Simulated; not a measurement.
Results of a calculation; reference values are marked as such.
Ionisation of the plutonium ion Pu50+, [Kr] 4d8, to Pu51+, [Kr] 4d7, under several functionals. Scalar-relativistic Kohn-Sham, spin-polarised, spherical densities, finite nucleus; open shells are filled with parallel spins first (spin-orbit coupling, left out, can overturn this in heavy ions); a radial shooting solver on a logarithmic mesh with Libxc functionals.

| functional | E(Pu50+) (hartree) | Exc (hartree) | IE (eV) | -e(HOMO) (eV) | <r> HOMO (bohr) | IE error (eV) |
|---|---|---|---|---|---|---|
| RPBE | -27807.7789 | -389.1056 | 2947.6 | 2913.2 | 0.3051 | +29.6 |
| exchange-only PBE | -27804.0593 | -385.3537 | 2945.1 | 2910.8 | 0.3052 | +27.1 |
| BLYP | -27808.4258 | -389.7074 | 2947.1 | 2912.7 | 0.3051 | +29.1 |
| r2SCAN | -27810.3578 | -388.5574 | 2948.0 | 2914.3 | 0.3053 | +30.0 |
| exchange-only r2SCAN | -27807.6483 | -385.8081 | 2945.8 | 2912.2 | 0.3053 | +27.8 |
| exchange-only LDA | -27785.8434 | -367.2649 | 2944.1 | 2909.7 | 0.3051 | +26.1 |
| SOGGA | -27799.2720 | -380.6443 | 2947.1 | 2912.7 | 0.3051 | +29.1 |

NIST Atomic Spectra Database: 2918 eV (theoretical). Closest: exchange-only LDA. The Delta-SCF values span 3.86 eV, the total energies 24.51 hartree. The highest occupied level is 4d. Open shells are spherical and high-spin; term and fine-structure splittings are not resolved. Spin-orbit splitting is averaged out at the scalar-relativistic level.

Cost: 14 timed runs behind this needed 0.14 to 0.19 s of wall time each (median 0.17 s), on one thread of Arm Neoverse V2. The hosts were shared with other jobs, which can slow a run.
